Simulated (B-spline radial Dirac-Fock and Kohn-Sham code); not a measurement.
Ionisation of each subshell: Bk⁺

System: Bk⁺, [Rn] 5f9 7p1 (not the ground configuration); nuclear rms radius 5.8153 fm (A = 247).

Input of the calculation (task.json; shells as n, l, electrons):

```json
{"items": [{
  "Z": 97,
  "q": 1,
  "cfg": [[1, 0, 2], [2, 0, 2], [2, 1, 6], [3, 0, 2], [3, 1, 6], [3, 2, 10], [4, 0, 2], [4, 1, 6], [4, 2, 10], [4, 3, 14], [5, 0, 2], [5, 1, 6], [5, 2, 10], [5, 3, 9], [6, 0, 2], [6, 1, 6], [7, 1, 1]],
  "A": 247,
  "rrms": 5.8153,
  "do": ["binding"]
}]}
```

Launch: `python xray_run.py task.json out`

Method: ΔSCF Dirac-Fock with Breit, self-energy and vacuum polarisation, finite nucleus, configuration average. Computed with a radial atomic solver. Electron correlation is not included. Energies are counted from the vacuum level.

All terms are in eV, carry their sign (relaxation lowers the binding energy) and add up to the binding energy; ⟨r⟩ is the mean radius of the orbital in the initial state.

| subshell | −ε (Koopmans) | relaxation | Gaunt | retardation | self-energy | vacuum polarisation | binding energy | ⟨r⟩ (bohr) |
| --- | --- | --- | --- | --- | --- | --- | --- | --- |
| K (1s) | 132562.4 | -112.12 | -640.72 | 62.34 | -424.90 | 115.02 | 131562.1 | 0.013 |
| L1 (2s) | 25474.1 | -68.18 | -80.20 | 6.37 | -72.13 | 19.00 | 25278.9 | 0.052 |
| L2 (2p1/2) | 24585.4 | -74.40 | -134.56 | 12.24 | -8.32 | 2.72 | 24383.1 | 0.042 |
| L3 (2p3/2) | 19583.9 | -67.21 | -82.73 | 20.32 | -6.73 | -0.54 | 19447.0 | 0.053 |
| M1 (3s) | 6633.9 | -40.16 | -16.28 | 1.33 | -16.98 | 4.49 | 6566.3 | 0.136 |
| M2 (3p1/2) | 6228.7 | -41.90 | -27.12 | 1.98 | -2.42 | 0.72 | 6160.0 | 0.127 |
| M3 (3p3/2) | 5049.4 | -37.91 | -16.16 | 4.19 | -1.84 | -0.17 | 4997.5 | 0.147 |
| M4 (3d3/2) | 4419.5 | -41.84 | -12.09 | 1.21 | 1.01 | -0.19 | 4367.6 | 0.126 |
| M5 (3d5/2) | 4189.4 | -40.57 | -8.53 | 1.32 | 0.43 | -0.18 | 4141.9 | 0.132 |
| N1 (4s) | 1794.8 | -20.42 | -3.87 | 0.32 | -4.62 | 1.23 | 1767.5 | 0.293 |
| N2 (4p1/2) | 1607.8 | -20.65 | -6.54 | 0.45 | -0.58 | 0.19 | 1580.7 | 0.291 |
| N3 (4p3/2) | 1288.4 | -18.53 | -3.50 | 1.03 | -0.43 | -0.06 | 1266.9 | 0.328 |
| N4 (4d3/2) | 992.6 | -18.94 | -2.08 | 0.17 | 0.30 | -0.06 | 971.9 | 0.322 |
| N5 (4d5/2) | 934.6 | -18.33 | -1.22 | 0.21 | 0.15 | -0.05 | 915.4 | 0.333 |
| N6 (4f5/2) | 544.5 | -19.44 | -0.03 | -0.10 | 0.27 | -0.04 | 525.1 | 0.318 |
| N7 (4f7/2) | 528.9 | -19.09 | 0.37 | -0.09 | 0.21 | -0.04 | 510.2 | 0.324 |
| O1 (5s) | 428.7 | -9.54 | -0.90 | 0.07 | -1.19 | 0.32 | 417.5 | 0.606 |
| O2 (5p1/2) | 351.0 | -9.18 | -1.47 | 0.09 | -0.12 | 0.04 | 340.4 | 0.627 |
| O3 (5p3/2) | 271.4 | -7.90 | -0.70 | 0.23 | -0.08 | -0.02 | 262.9 | 0.704 |
| O4 (5d3/2) | 154.9 | -6.93 | -0.27 | 0.02 | 0.08 | -0.02 | 147.7 | 0.779 |
| O5 (5d5/2) | 142.6 | -6.54 | -0.09 | 0.02 | 0.05 | -0.01 | 136.1 | 0.806 |
| O6,7 (5f) | 18.09 | -3.61 | 0.12 | -0.02 | 0.04 | -0.01 | 14.60 | 1.226 |
| P1 (6s) | 73.23 | -2.41 | -0.16 | 0.01 | -0.24 | 0.07 | 70.48 | 1.356 |
| P2 (6p1/2) | 48.21 | -2.09 | -0.23 | 0.01 | -0.02 | 0.01 | 45.89 | 1.496 |
| P3 (6p3/2) | 34.71 | -1.49 | -0.09 | 0.03 | -0.01 | 0.00 | 33.15 | 1.750 |
| Q2,3 (7p) | 7.55 | -0.01 | -0.01 | 0.00 | 0.00 | 0.00 | 7.54 | 5.390 |

For the deepest level, K (1s), the Breit terms make up -0.440 % of the binding energy, QED -0.236 % and orbital relaxation -0.085 %.

Spin-orbit splittings: 2p 4936.1 eV, 3p 1162.5 eV, 3d 225.7 eV, 4p 313.8 eV, 4d 56.60 eV, 4f 14.89 eV, 5p 77.47 eV, 5d 11.68 eV.
